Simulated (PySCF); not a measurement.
Trends in electronic spectra. Computed with TDDFT PBE0/def2-SVPD, vertical, gas phase, core orbitals frozen in the response in PySCF 2.14.0, density-fitted response routines. Geometries: PBE0-D3(BJ)/def2-SVP; one conformer of each isolated species. Triplets are in the Tamm–Dancoff approximation. Atoms past krypton carry core potentials; spin–orbit coupling is left out.

Question: Rank by computed lowest singlet excitation energy, lowest first.
A. `CC(C)(C)[C]#[W]([Cl])([Cl])[Cl]`
B. `CC(C)(C)CF`
C. `O[SiH2]O`
D. `O[B](O)[GeH2][Cl]`
E. `C#CB(CC)CC`
F. `[SiH3]C[SiH2][SiH2][SiH3]`
G. `C[Si@H]([SiH3])[SiH2][SiH3]`

Answer: A (2.76 eV), E (4.30 eV), D (5.79 eV), G (6.10 eV), F (6.26 eV), C (7.63 eV), B (8.45 eV).

```json
{"SMILES": "CC(C)(C)[C]#[W]([Cl])([Cl])[Cl]", "S1 (eV)": "2.76", "gap (eV)": "4.58", "f (S1)": "0.000", "α (au)": "145.4", "HOMO (eV)": "-7.38", "S1 mainly": "H-1/H→L (51%)"}
{"SMILES": "C#CB(CC)CC", "S1 (eV)": "4.30", "gap (eV)": "6.05", "f (S1)": "0.000", "α (au)": "87.1", "HOMO (eV)": "-7.60", "S1 mainly": "H→L (98%)"}
{"SMILES": "O[B](O)[GeH2][Cl]", "S1 (eV)": "5.79", "gap (eV)": "7.12", "f (S1)": "0.019", "α (au)": "68.8", "HOMO (eV)": "-8.06", "S1 mainly": "H→L (95%)"}
{"SMILES": "C[Si@H]([SiH3])[SiH2][SiH3]", "S1 (eV)": "6.10", "gap (eV)": "7.03", "f (S1)": "0.265", "α (au)": "138.9", "HOMO (eV)": "-7.49", "S1 mainly": "H→L (79%)"}
{"SMILES": "[SiH3]C[SiH2][SiH2][SiH3]", "S1 (eV)": "6.26", "gap (eV)": "7.40", "f (S1)": "0.025", "α (au)": "130.8", "HOMO (eV)": "-7.82", "S1 mainly": "H→L (89%)"}
{"SMILES": "O[SiH2]O", "S1 (eV)": "7.63", "gap (eV)": "9.02", "f (S1)": "0.005", "α (au)": "35.4", "HOMO (eV)": "-8.99", "S1 mainly": "H→L (94%)"}
{"SMILES": "CC(C)(C)CF", "S1 (eV)": "8.45", "gap (eV)": "9.55", "f (S1)": "0.063", "α (au)": "64.0", "HOMO (eV)": "-8.95", "S1 mainly": "H→L (98%)"}
```

H and L stand for HOMO and LUMO. A slash joins orbitals within 0.01 eV of each other, whose weights are summed (≥ marks a lower bound).

- `CC(C)(C)[C]#[W]([Cl])([Cl])[Cl]`: for S1 the Löwdin share of tungsten is 31% in HOMO-1 and 61% in LUMO.
- `C#CB(CC)CC`: Löwdin shares by element: HOMO carbon 65% or more, boron 11% (atoms not listed hold the other 23%); LUMO carbon 46% or more, boron 30% (atoms not listed hold the other 24%).
- `O[B](O)[GeH2][Cl]`: Löwdin shares by element: HOMO chlorine 51%, germanium 19%, boron 13%, hydrogen 4% or more; LUMO germanium 26%, boron 25%, chlorine 18%, oxygen 11% or more (atoms not listed hold the other 20%).
- `C[Si@H]([SiH3])[SiH2][SiH3]`: Löwdin shares by element: HOMO silicon 78% (atoms not listed hold the other 22%); LUMO silicon 68% (atoms not listed hold the other 32%).
- `[SiH3]C[SiH2][SiH2][SiH3]`: Löwdin shares by element: HOMO silicon 72% or more, hydrogen 6% or more (atoms not listed hold the other 22%); LUMO silicon 58% (atoms not listed hold the other 42%).
- `O[SiH2]O`: Löwdin shares by element: HOMO oxygen 39%, silicon 25%, hydrogen 17% or more (atoms not listed hold the other 19%); LUMO oxygen 37%, silicon 33%, hydrogen 10% or more (atoms not listed hold the other 20%).
- `CC(C)(C)CF`: Löwdin shares by element: HOMO carbon 48% or more, fluorine 20% (atoms not listed hold the other 31%); LUMO carbon 44% or more (atoms not listed hold the other 56%).

Timing: 7 timed runs behind this (TDDFT PBE0/def2-SVPD; inputs of 7 to 18 atoms) needed 19 s to 8.7 min of wall time each (median 2.1 min), on one thread of Arm Neoverse V1 or Intel Xeon at 2.5 GHz (where recorded). Some hosts were shared with other jobs.
